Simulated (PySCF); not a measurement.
Species: C₆H₁₀O₃Si.
Bonds: C1–O2, O2–Si3, Si3–O4, O4–C5, Si3–C6, C6–C7 (aromatic), C7–C8 (aromatic), C8–C9 (aromatic), C9–O10 (aromatic), C6–O10 (aromatic). Hydrogens: H11, H12, H13 on C1; H14 on Si3; H15, H16, H17 on C5; H18 on C7; H19 on C8; H20 on C9.

Probes without a nucleus sit at each ring's centroid and 1 Å off its mean plane on both sides; NICS is minus the shielding there, NICSzz its component along the normal. Level: GIAO CAM-B3LYP/pcSseg-1 (PySCF, non-relativistic, gas phase) on the PBE0-D3(BJ)/def2-SVP geometry, one conformer.

Ring bond lengths (Å): C6–C7 1.371, C7–C8 1.427, C8–C9 1.364, C9–O10 1.343, O10–C6 1.366.

Give the NICS values of each ring in ppm.

```csv
ring,type,NICS(0),"NICS(1), two faces","NICS(1)zz, two faces",rms pucker (Å),"centre to ring atoms, mean (Å)"
C6–C7–C8–C9–O10,5-membered ring with O; formal bonds all aromatic,-12.0,-11.0 / -10.8,-27.9 / -27.2,0.00,1.17
```

What can be read from them?

- C6–C7–C8–C9–O10: mean NICS(1)zz -27.5 ppm, shielded, aromatic by this magnetic criterion (flat ring, no four-coordinate atom).

How equal are the bonds by HOMA? HOMA takes Krygowski's 1993 parameters.

- C6–C7–C8–C9–O10: HOMA 0.37; the largest term is that of O10–C6, α(R − Ropt)² = 1.59.

List the ring angles.

- C6–C7–C8–C9–O10: C6 108.9°, C7 106.8°, C8 105.7°, C9 110.6°, O10 108.0°; sum 540.0° against 540° for a flat convex ring.

How shielded are the nuclei of the rings and their hydrogens (means over atoms taken as equivalent)?

```json
{"atoms": "C6", "environment": "substituted aromatic carbon", "σ isotropic (ppm)": "19.9", "principal values of the symmetric part, first atom (ppm)": "-60.5, 16.0, 104.2"}
{"atoms": "C7", "environment": "aromatic CH carbon", "σ isotropic (ppm)": "50.3", "principal values of the symmetric part, first atom (ppm)": "-52.7, 48.5, 155.2"}
{"atoms": "C8", "environment": "aromatic CH carbon", "σ isotropic (ppm)": "64.6", "principal values of the symmetric part, first atom (ppm)": "-27.9, 62.3, 159.3"}
{"atoms": "C9", "environment": "aromatic CH next to a ring oxygen", "σ isotropic (ppm)": "26.7", "principal values of the symmetric part, first atom (ppm)": "-56.6, 33.2, 103.6"}
{"atoms": "O10", "environment": "furan-type oxygen", "σ isotropic (ppm)": "22.4", "principal values of the symmetric part, first atom (ppm)": "-124.7, -75.2, 267.0"}
{"atoms": "H18", "environment": "aromatic hydrogen", "σ isotropic (ppm)": "24.23", "principal values of the symmetric part, first atom (ppm)": "21.3, 23.5, 27.9"}
{"atoms": "H19", "environment": "aromatic hydrogen", "σ isotropic (ppm)": "24.83", "principal values of the symmetric part, first atom (ppm)": "22.8, 25.5, 26.2"}
{"atoms": "H20", "environment": "aromatic hydrogen", "σ isotropic (ppm)": "23.79", "principal values of the symmetric part, first atom (ppm)": "20.8, 24.6, 26.0"}
```

How do the values depend on the level or the medium?

| level | NICS(0), C6–C7–C8–C9–O10 | mean NICS(1)zz, C6–C7–C8–C9–O10 |
| --- | --- | --- |
| CAM-B3LYP/pcSseg-1, gas | -12.0 | -27.5 |
| PBE0/pcSseg-1, gas | -12.5 | -28.0 |

The geometry is the same throughout.

The values belong to the conformer `[CH3:1][O:2][SiH:3]([O:4][CH3:5])[c:6]1[cH:7][cH:8][cH:9][o:10]1`: C1–O2–Si3–O4 -53°, O2–Si3–O4–C5 173°, O2–Si3–C6–C7 2°.

Wall-clock times with 20 atoms in the input: PBE0/pcSseg-1 NMR shielding, 91 s; CAM-B3LYP/pcSseg-1 NMR shielding, 1.9 min. They ran on one thread of Arm Neoverse N1. This isn't a like-for-like benchmark. The hosts were shared, so the times are rough.
